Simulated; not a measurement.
Lu2+, 69 electrons, occupied as [Kr] 4d10 4f14 5s2 5p5.75 6s1 5f0.25 (fractional occupations, a model configuration). Calculated with a radial shooting solver on a logarithmic mesh with Libxc functionals: scalar-relativistic Kohn-Sham, r2SCAN, spin-polarised, spherical densities, finite nucleus; open shells are filled with parallel spins first (spin-orbit coupling, left out, can overturn this in heavy ions); meta-GGA in the generalised Kohn-Sham scheme; Fermi nuclear charge, rms radius 5.37 fm.

Radial electron density D(r) = 4 pi r^2 rho(r):

r (bohr),D(r) (e/bohr),spin D(r)
0.003618,39.79,0.00248
0.005023,57.06,0.00344
0.006973,75.82,0.00433
0.009679,91.04,0.00482
0.01344,96.44,0.00477
0.01865,90.76,0.00524
0.02569,85.38,0.00884
0.03566,97.59,0.0171
0.0495,123.2,0.0216
0.06872,125.4,0.00882
0.09539,101.7,0.000778
0.1324,106.5,0.0340
0.1838,113.7,0.0257
0.2531,71.72,-0.0209
0.3514,59.30,0.0502
0.4878,66.60,-0.00171
0.6772,38.72,0.0265
0.9401,18.83,0.293
1.305,10.56,0.243
1.812,3.781,0.257
2.495,1.027,0.481
3.463,0.3933,0.364
4.808,0.1124,0.112
6.674,0.04602,0.0460
9.265,0.01764,0.0176
12.86,0.001824,0.00182

D(r) has 4 maxima, at r = 0.0131, 0.0595, 0.166, 0.447 bohr, and minima at 0.0253, 0.108, 0.314 bohr, inside which lie 1.91, 11.06, 29.67 electrons.

Timing: the run behind this took 0.31 s on one thread of Arm Neoverse V2. The host was shared, so the time is rough.
